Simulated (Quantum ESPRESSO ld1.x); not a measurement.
Input (ld1.x (Quantum ESPRESSO 7.5)):

```
 &input
    atom='Bk',
    iswitch=1,
    rel=2,
    dft='RXC-VWN',
    config='[Rn] 5f9 7s1',
    rel_dist='energy',
    verbosity='high',
    lsmall=.true.,
    prefix='ld1',
    max_out_wfc=37,
    file_charge='ld1.rho',
 /
```

Command: `OMP_NUM_THREADS=1 ld1.x < ld1.in > ld1.out`

Output (excerpt):

```
     Program LD1 v.7.5 starts

     --------------------------- All-electron run ----------------------------

     dirac relativistic calculation

     atomic number is 97.00
     dft =RXC-VWN   lsd =0 sic =0 latt =0  beta=0.20 tr2=1.0E-14
     Exchange-correlation= RXC-VWN
                           (   3   2   0   0   0   0   0)
     mesh =2149 r(mesh) = 100.41273 a.u. xmin = -8.00 dx = 0.00800
     1 Ry =  13.60569312 eV, c = 137.03599908

     n l j   nl                  e(Ry)          e(Ha)          e(eV)
     Spin orbit split results
     1 0 0.5 1S 1( 2.00)   -9623.880821181   -4811.940410591-130939.5691053
     2 0 0.5 2S 1( 2.00)   -1836.096051801    -918.048025901 -24981.3594251
     2 1 0.5 2P 1( 2.00)   -1773.012481403    -886.506240702 -24123.0637252
     2 1 1.5 2P 1( 4.00)   -1411.479060653    -705.739530327 -19204.1509488
     3 0 0.5 3S 1( 2.00)    -471.866911861    -235.933455930  -6420.0763977
     3 1 0.5 3P 1( 2.00)    -443.347582266    -221.673791133  -6032.0511511
     3 1 1.5 3P 1( 4.00)    -358.748601437    -179.374300719  -4881.0233795
     4 0 0.5 4S 1( 2.00)    -124.111402818     -62.055701409  -1688.6216598
     4 1 0.5 4P 1( 2.00)    -111.082333274     -55.541166637  -1511.3521379
     4 1 1.5 4P 1( 4.00)     -88.401926780     -44.200963390  -1202.7694872
     3 2 1.5 3D 1( 4.00)    -314.906506921    -157.453253461  -4284.5212956
     3 2 2.5 3D 1( 6.00)    -298.189265843    -149.094632922  -4057.0716436
     5 0 0.5 5S 1( 2.00)     -28.497457559     -14.248728779   -387.7276623
     5 1 0.5 5P 1( 2.00)     -23.230599774     -11.615299887   -316.0684116
     5 1 1.5 5P 1( 4.00)     -17.486444545      -8.743222273   -237.9151983
     4 2 1.5 4D 1( 4.00)     -68.035373623     -34.017686811   -925.6684150
     4 2 2.5 4D 1( 6.00)     -63.924583361     -31.962291681   -869.7382642
     6 0 0.5 6S 1( 2.00)      -4.443470276      -2.221735138    -60.4564930
     5 2 1.5 5D 1( 4.00)      -9.838611447      -4.919305724   -133.8611281
     5 2 2.5 5D 1( 6.00)      -8.980830546      -4.490415273   -122.1904244
     4 3 2.5 4F 1( 6.00)     -36.955536456     -18.477768228   -502.8056882
     4 3 3.5 4F 1( 8.00)     -35.831856866     -17.915928433   -487.5172485
     6 1 0.5 6P 1( 2.00)      -2.908493365      -1.454246682    -39.5720682
     6 1 1.5 6P 1( 4.00)      -2.026120486      -1.013060243    -27.5667736
     5 3 2.5 5F 1( 6.00)      -0.802346474      -0.401173237    -10.9164799
     5 3 3.5 5F 1( 3.00)      -0.695425960      -0.347712980     -9.4617522
     7 0 0.5 7S 1( 1.00)      -0.698507740      -0.349253870     -9.5036819
     Averaged results
     1 0     1S 1( 2.00)   -9623.880821181   -4811.940410591-130939.5691053
     2 0     2S 1( 2.00)   -1836.096051801    -918.048025901 -24981.3594251
     2 1     2P 1( 6.00)   -1531.990200903    -765.995100452 -20843.7885409
     3 0     3S 1( 2.00)    -471.866911861    -235.933455930  -6420.0763977
     3 1     3P 1( 6.00)    -386.948261713    -193.474130857  -5264.6993033
     4 0     4S 1( 2.00)    -124.111402818     -62.055701409  -1688.6216598
     4 1     4P 1( 6.00)     -95.962062278     -47.981031139  -1305.6303708
     3 2     3D 1(10.00)    -304.876162274    -152.438081137  -4148.0515044
     5 0     5S 1( 2.00)     -28.497457559     -14.248728779   -387.7276623
     5 1     5P 1( 6.00)     -19.401162955      -9.700581477   -263.9662694
     4 2     4D 1(10.00)     -65.568899466     -32.784449733   -892.1103245
     6 0     6S 1( 2.00)      -4.443470276      -2.221735138    -60.4564930
     5 2     5D 1(10.00)      -9.323942907      -4.661971453   -126.8587059
     4 3     4F 1(14.00)     -36.313433833     -18.156716917   -494.0694370
     6 1     6P 1( 6.00)      -2.320244779      -1.160122389    -31.5685384
     5 3     5F 1( 9.00)      -0.741249037      -0.370624519    -10.0852069
     7 0     7S 1( 1.00)      -0.698507740      -0.349253870     -9.5036819

     final scf error:  9.5E-15 reached in  41 iterations

     Etot =  -64260.542371 Ry,  -32130.271185 Ha, -874309.219411 eV

     Ekin =   81066.753265 Ry,   40533.376633 Ha, 1102969.367406 eV
     Encl = -168233.950434 Ry,  -84116.975217 Ha,-2288939.502477 eV
     Eh   =   23765.321914 Ry,   11882.660957 Ha,  323343.676929 eV
     Exc  =    -858.667116 Ry,    -429.333558 Ha,  -11682.761269 eV
```

Run on one thread of a shared host, so times are rough (Intel(R) Xeon(R) Processor @ 2.60GHz): 0.95 s of CPU time, 1 s wall, 41 iterations on 2149 mesh points.
